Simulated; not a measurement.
Reactions of C₃H₆FN (`CC(F)=CN`).

Computed with an electronic-structure code on PBE0-D4/def2-TZVP structures; ΔE is electronic, products minus reactants. CBS: MP2 limit from def2 TZ/QZ plus the TZ coupled-cluster correction, frozen cores. This one scheme is used for every species. Double bonds are as drawn, so ΔE can hold a change between cis and trans. For Ge outer-core shells are correlated without core-valence functions, which leaves a few kJ/mol of doubt a bond. Scalar relativity is left out up to krypton. One conformer a species, not always the lowest.

**Question.** Order these by ΔE at CCSD(T)/CBS, lowest first. (Estimate.)
A. `C/C(F)=C/N` + CH₄ → `CC(C)=CN` + H–F
B. `C/C(F)=C/N` + NH₃ → `N/C=C(\N)F` + CH₄
C. `C/C(F)=C/N` + `[CH2]1[NH][GeH2]1` → `C[N]1[CH2][GeH2]1` + `N/C=C\F`
D. `C/C(F)=C/N` + `[CH3][Ge]([NH2])([OH])[Cl]` → `C[O][Ge]([CH3])([NH2])[Cl]` + `N/C=C\F`
E. `C/C(F)=C/N` + H₂ → `C=C(C)F` + NH₃
F. `C/C(F)=C/N` + H₂O → `C/C(F)=C\O` + NH₃

**Answer.** E (-18.8 kcal/mol), A (-7.2 kcal/mol), B (+4.3 kcal/mol), F (+8.6 kcal/mol), C (+11.3 kcal/mol), D (+18.5 kcal/mol).

Largest T1 diagnostic: 0.012, for `[CH2]1[NH][GeH2]1`.

Wall times of runs on species here: PBE0-D4/def2-TZVP relaxation (15 runs), 0.15 to 30 s each. They ran on 2 to 4 threads of various AMD EPYC, Arm Neoverse and Intel Xeon processors (where recorded), plus one NVIDIA H100 GPU for 2 of the runs. Some shared hosts and GPUs; development build.
